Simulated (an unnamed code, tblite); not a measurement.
Removing and adding an electron: InH2(NCS) (CH₂InNS). The state is a singlet with charge 0. Geometry: r2SCAN-D4/def2-SVP. The unnamed code, gas phase; energy differences of separate SCF runs; the oxidised species was run as a doublet alone; the reduced species was run as a doublet alone.

```tsv
atom	x (Å)	y (Å)	z (Å)
In1	-1.173	-0.924	-0.131
H2	-2.163	-0.813	1.252
H3	-1.123	-1.778	-1.604
N4	0.444	0.358	0.023
C5	1.385	1.092	0.149
S6	2.630	2.064	0.311
```

In the def2 sets In takes a core potential; there is no spin–orbit coupling. The xTB rows come from tblite.

```tsv
level	−HOMO (eV)	vertical IE (eV)	−LUMO (eV)	vertical EA (eV)	HOMO–LUMO gap (eV)	IE − EA (eV)	remarks
GFN2-xTB	10.39	13.48	8.14	5.22	2.25	8.26	–
r2SCAN-D4/def2-TZVP	5.90	8.75	2.80	–	3.11	–	–
r2SCAN-D4/def2-TZVPD	5.93	–	2.81	1.03	3.12	–	HOMO above zero (-1 doublet)
PBE0-D4/def2-TZVPD	6.78	–	2.40	0.98	4.38	–	HOMO above zero (-1 doublet)
```

(1) Estimate the rows for GFN1-xTB, PBE-D4/def2-TZVP, PBE-D4/def2-TZVPD, PBE0-D4/def2-TZVP.

Answers

(1) 
```csv
level,−HOMO (eV),vertical IE (eV),−LUMO (eV),vertical EA (eV),HOMO–LUMO gap (eV),IE − EA (eV),remarks
GFN1-xTB,9.75,13.36,5.49,3.14,4.25,10.22,–
PBE-D4/def2-TZVP,5.68,8.70,3.06,–,2.62,–,–
PBE-D4/def2-TZVPD,5.72,–,3.08,0.98,2.64,–,HOMO above zero (-1 doublet)
PBE0-D4/def2-TZVP,6.74,8.79,2.38,–,4.37,–,–
```

   A HOMO above zero means that the electron is unbound at that level or that self-interaction error raises the level; the energy of removing that electron tells which. Raw xTB energy differences between charge states are shifted by several eV; the methods need an empirical correction for them.

Run times (inputs of 6 atoms), wall time on Arm Neoverse V2: r2SCAN-D4/def2-TZVP single point in the unnamed code (2 runs), 2.5 to 12 s each on 4 threads. The hosts were shared, and the unnamed code was a development build.
